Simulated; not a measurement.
The gradient vanishes at this geometry of CH7NSi, the zwitterion [NH3+]C[SiH2-] (point group C1), reached from a start meant as NC[SiH3] but with the positions of N and Si exchanged.

```xyz
10

N     -1.2695    -0.1838     0.2065
C      0.1360    -0.4700    -0.3490
Si     1.2352     0.9195     0.5218
H      2.5197     0.1202     0.6831
H      1.6267     1.7535    -0.6936
H      0.0443    -0.4932    -1.4426
H      0.4026    -1.4706     0.0148
H     -1.9048    -0.9961     0.2737
H     -1.7264     0.5458    -0.3573
H     -1.0639     0.2748     1.1425
```
Charge 0, spin multiplicity 1.

Is this stationary point a minimum or a saddle point for PBE/def2-TZVP, restricted? Give the evidence from the Hessian.

Minimum. Vibrational wavenumbers (cm⁻¹): 146, 171, 298, 520, 549, 647 (the lowest ones). Another start of this set ends 184.2 kJ/mol lower at this level (the intended structure, SMILES NC[SiH3]; C1).
